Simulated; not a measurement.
One composition, many first guesses: Ge2H6O2, drawn as [OH][GeH]([OH])[GeH3]. Multiplicity 1 throughout.

Start A:

```xyz
10

O     -1.2545    -0.5470    -1.5676
Ge    -0.5759     0.5230    -0.3051
O      0.3645     1.8348    -1.0763
Ge     0.8582    -0.7485     1.1283
H     -2.2345    -0.4968    -1.4351
H     -1.7293     1.1348     0.5305
H      1.0734     1.3660    -1.5845
H      0.3216    -0.6839     2.5810
H      2.2910    -0.1594     1.0777
H      0.8854    -2.2229     0.6511
```
Charge 0, spin multiplicity 1.

Level of theory: PBE0/def2-TZVP, restricted as run.

|  | start | first stationary point | final structure | point group; torsions H5-O1-Ge2-Ge4, Ge4-Ge2-O3-H7, O1-Ge2-Ge4-H8 (°) | ΔE (kcal/mol) |
|---|---|---|---|---|---|
| A | torsions set: H5-O1-Ge2-Ge4 = 120 deg, Ge4-Ge2-O3-H7 = 60 deg, O1-Ge2-Ge4-H8 = -120 deg | minimum | same bonds | C1; 177, 54, -176 | 0.0 |
| B | torsions set: H5-O1-Ge2-Ge4 = 120 deg, Ge4-Ge2-O3-H7 = 120 deg, O1-Ge2-Ge4-H8 = -120 deg | minimum | same bonds | C1; 177, 54, -56 | 0.0 |
| C | torsions set: H5-O1-Ge2-Ge4 = -120 deg, Ge4-Ge2-O3-H7 = 0 deg, O1-Ge2-Ge4-H8 = 120 deg | minimum | same bonds | C1; 178, 54, 65 | 0.0 |
| D | torsions set: H5-O1-Ge2-Ge4 = -120 deg, Ge4-Ge2-O3-H7 = 180 deg, O1-Ge2-Ge4-H8 = 0 deg | minimum | same bonds | C1; -54, -177, 53 | 0.0 |
| E | torsions set: H5-O1-Ge2-Ge4 = 180 deg, Ge4-Ge2-O3-H7 = -120 deg, O1-Ge2-Ge4-H8 = -60 deg | minimum | same bonds | C1; -162, -127, -59 | 1.2 |

ΔE is the electronic energy of the final structure above the lowest one found. Bonds are judged by distance (1.2 times the sum of covalent radii, 1.32 for bridging hydrogen, 1.5 where pieces are held stiffly; atoms across a flat four-ring of two O, N, S or halogen bridges, and doubly bridged s-block atoms, are not joined). These are local relaxations, not a global search.
